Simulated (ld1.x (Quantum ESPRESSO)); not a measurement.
## F (Z = 9): RRKJ pseudisation with PBE, scalar-relativistic reference atom.

- Element: F
- Generator: ld1.x (Quantum ESPRESSO) 7.5
- Type: norm-conserving RRKJ (Kleinman–Bylander form)
- Functional: PBE
- Relativity: scalar-relativistic
- Frozen core: [He]
- Valence charge: 7
- Reference configuration: 2s2 2p3 (charge +2)
- Partial waves: 2s (bound): rc 0.65 bohr; 2p (bound): rc 0.90 bohr; 3d channel at 0.4 Ry: rc 0.75 bohr
- Local potential: the d channel
- Core correction: none
- rho0: 0.001

All-electron outer shells of the reference configuration (PBE, scalar-relativistic, ld1.x):

```tsv
shell	level (eV)	outermost node (bohr)	outermost maximum (bohr)
2s	-67.99	0.24	0.73
2p	-49.00	–	0.66
```

Problem. Does the generator finish with these settings?

Solution. Yes, a potential is produced and its reference levels are reproduced.

Problem. Estimate the cutoffs (Ry, on a coarse ladder) from which the occupation-weighted sum of valence levels, in a spherical-Bessel basis at the reference potential, stays within 10 and 1 mRy of its value at 400 Ry.

Solution. 230 Ry and over 300 Ry.

Problem. What does a ghost test show?

Solution. No extra level below or beside the all-electron valence levels (s, p, d, f tested).

Problem. Which valence shell sets the plane-wave cutoff?

Solution. 2s: its level needs 300 Ry to come within 1 mRy, against 140 Ry for 2p.

Its largest configuration-test error is +71 meV (2s1 2p6). 1 of 7 tests not solved or not reliable. Not counted: 2s2 2p1 (pseudo-atom not self-consistent, printed error +298 meV).

The run behind this took 3.5 s of wall time on one thread (processor not recorded).
